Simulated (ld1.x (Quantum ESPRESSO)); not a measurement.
**Scattering properties, TM potential for Gd**

- Element: Gd (Z = 64)
- Generator: ld1.x (Quantum ESPRESSO) 7.5
- Type: norm-conserving Troullier–Martins (Kleinman–Bylander form)
- Functional: PBE
- Relativity: scalar-relativistic
- Frozen core: [Xe]
- Valence charge: 10
- Reference configuration: 4f7 5d1 6s2 6p0
- Partial waves: 6s (bound): rc 2.65 bohr; 6p (bound, empty): rc 3.05 bohr; 4f (bound): rc 1.30 bohr; 5d (bound): rc 3.00 bohr
- Local potential: the d channel
- Core correction: Bessel-smoothed model core, default radius (core density twice the valence density)

The phase is arctan(r·u′/u) with u = r·R(r), unwrapped; energies in Ry, scanned from -3 to 5 Ry. A pole is an energy at which the radial function vanishes at the test radius. The pseudo phase is shifted by a multiple of π to meet the all-electron one at the reference energy, and phase errors are pseudo minus all-electron; the curves can meet again beyond the range given. Levels narrower than the energy grid can be missing from the lists of poles. Where the grid stepped over a known ghost or core level, its pole and its step of π were put in at the level’s energy.

Task: For each channel, where are the poles, and over which energies does the pseudopotential scatter like the atom?

Result:

```json
{"channel": "s", "radius (bohr)": "3.31", "reference energy (Ry)": "-0.30", "poles, all-electron": "1.37", "poles, pseudo": "-1.53, 1.33, 4.82", "unbroken range about the reference energy with phases within 0.05 rad": "-1.4 to 2.3", "phase error 1 Ry above the reference energy (rad)": "+0.000"}
{"channel": "p", "radius (bohr)": "3.31", "reference energy (Ry)": "-0.10", "poles, all-electron": "-1.95, 2.43", "poles, pseudo": "-0.14, 2.97", "unbroken range about the reference energy with phases within 0.05 rad": "-0.1 to 0.1", "phase error 1 Ry above the reference energy (rad)": "+0.242"}
{"channel": "d", "radius (bohr)": "3.31", "reference energy (Ry)": "-0.19", "poles, all-electron": "0.26, 4.35", "poles, pseudo": "0.26, 4.32", "unbroken range about the reference energy with phases within 0.05 rad": "the whole range", "phase error 1 Ry above the reference energy (rad)": "+0.002"}
{"channel": "f", "radius (bohr)": "3.31", "reference energy (Ry)": "-0.64", "poles, all-electron": "-0.62, 2.62", "poles, pseudo": "-0.62, 2.81", "unbroken range about the reference energy with phases within 0.05 rad": "below 0.9", "phase error 1 Ry above the reference energy (rad)": "+0.008"}
```

Note: ghost states, extra bound levels that the all-electron valence spectrum of the same l lacks: s at -21.0 eV, p at -1.88 eV. A true bound ghost makes a file unfit for plane-wave use.

Phases in the f channel:

| E (Ry) | all-electron | pseudo |
| --- | --- | --- |
| -3.00 | 1.410 | 1.410 |
| -2.76 | 1.404 | 1.404 |
| -2.52 | 1.398 | 1.398 |
| -2.28 | 1.391 | 1.391 |
| -2.04 | 1.382 | 1.383 |
| -1.80 | 1.373 | 1.373 |
| -1.56 | 1.362 | 1.362 |
| -1.32 | 1.348 | 1.349 |
| -1.08 | 1.330 | 1.331 |
| -0.84 | 1.300 | 1.301 |
| -0.60 | -1.739 | -1.738 |
| -0.36 | -1.849 | -1.848 |
| -0.12 | -1.892 | -1.890 |
| 0.12 | -1.945 | -1.941 |
| 0.36 | -2.022 | -2.015 |
| 0.60 | -2.152 | -2.135 |
| 0.84 | -2.407 | -2.364 |
| 1.08 | -2.979 | -2.861 |
| 1.32 | -3.791 | -3.651 |
| 1.56 | -4.245 | -4.165 |
| 1.80 | -4.453 | -4.402 |
| 2.04 | -4.567 | -4.528 |
| 2.28 | -4.640 | -4.606 |
| 2.52 | -4.694 | -4.661 |
| 2.76 | -4.738 | -4.704 |
| 3.00 | -4.779 | -4.741 |
| 3.24 | -4.822 | -4.775 |
| 3.48 | -4.870 | -4.809 |
| 3.72 | -4.934 | -4.846 |
| 3.96 | -5.032 | -4.892 |
| 4.20 | -5.217 | -4.952 |
| 4.44 | -5.687 | -5.043 |
| 4.68 | -6.705 | -5.206 |
| 4.92 | -7.304 | -5.572 |

Run time: the run behind this took 2.7 s (wall time) on one thread (processor not recorded).
